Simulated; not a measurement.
The gradient vanishes at this geometry of CrH4, reached from a start meant as the square-planar tetrahydride. The hydrogens have paired up into two side-on H2 ligands, Cr(H2)2.

```xyz
5

Cr     0.0000     0.0000     0.0000
H      1.4720    -0.8955     0.0553
H     -0.8544     1.4969    -0.0313
H     -1.4720     0.8955    -0.0550
H      0.8544    -1.4969     0.0309
```
Charge 0, spin multiplicity 3.

Q: Minimum or saddle, according to r2SCAN/def2-TZVP, unrestricted?

A: Minimum. Modes (cm⁻¹): 333, 388, 402, 666, 1206, 1508 (the lowest ones). At this level the state lies 7.52 kcal/mol above the end found at multiplicity 1, which is a different structure (a dihydride with one H2 ligand) and a broken-symmetry state (<S²> 1.97 against 0). Only multiplicities 1 and 3 were tried, so neither need be the ground state. <S²> is 2.94 against 2.00 for a pure state, so the energy is that of a mixture of spin states.
